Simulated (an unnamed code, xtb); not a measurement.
# C3H3N3O: which of two isomers lies lower

Structure a is `O=Cc1nnc[nH]1`, a singlet and structure b is `O=Cn1cncn1`, a singlet. Both are isolated molecules in the gas phase, relaxed with PBE0-D3(BJ)/def2-SVP, each in the lowest conformer that the search found.

**Question.** Estimate which is lower in electronic energy at CCSD(T)/def2-SVP + ΔMP2/def2-TZVPP, and by roughly how much.

**Answer.** The CCSD(T)/def2-SVP + ΔMP2/def2-TZVPP calculation puts structure b lower, by 29.2 kJ/mol.

The same difference at several levels:

| level | geometry | E(b) − E(a) (kJ/mol) | departure from the last row (kJ/mol) | job, with rough time for the two |
| --- | --- | --- | --- | --- |
| GFN2-xTB | GFN2-xTB | −49.5 | −20.3 | optimisation |
| HF/STO-3G | GFN2-xTB | −34.5 | −5.3 | single point, 0.32 s |
| r2SCAN-D4/def2-SVP | GFN2-xTB | −31.8 | −2.6 | single point, 3.4 s |
| PBE0-D3(BJ)/def2-SVP | PBE0-D3(BJ)/def2-SVP | −33.3 | −4.1 | optimisation, 27 s |
| HF/def2-SVP | PBE0-D3(BJ)/def2-SVP | −46.2 | −17.0 | part of the CCSD(T) run |
| MP2/def2-SVP | PBE0-D3(BJ)/def2-SVP | −32.7 | −3.5 | part of the CCSD(T) run |
| CCSD(T)/def2-SVP | PBE0-D3(BJ)/def2-SVP | −37.6 | −8.4 | single point |
| CCSD(T)/def2-SVP + ΔMP2/def2-TZVPP | PBE0-D3(BJ)/def2-SVP | −29.2 |  | single point, 42 s |

As drawn, b has 1 C–N, 1 C–H in place of 1 C–C, 1 N–H.

None of the levels shown reverses the order. The largest departure from CCSD(T)/def2-SVP + ΔMP2/def2-TZVPP is that of GFN2-xTB, 20.3 kJ/mol. The last row adds to CCSD(T) the change of the MP2 difference between the two basis sets, here +8.4 kJ/mol.

With thermal terms from frequencies at re-optimised GFN2-xTB minima (ideal gas, soft modes damped towards free rotors, one conformer each, 298.15 K, 1 atm): the zero-point term adds +0.8 kJ/mol; ΔH is −28.7 and ΔG −28.0 kJ/mol.

The correlated steps freeze 7 core orbitals. Programs: unnamed code, xtb 6.7.1; the last row on 2 threads of Arm Neoverse V2 on a shared host.
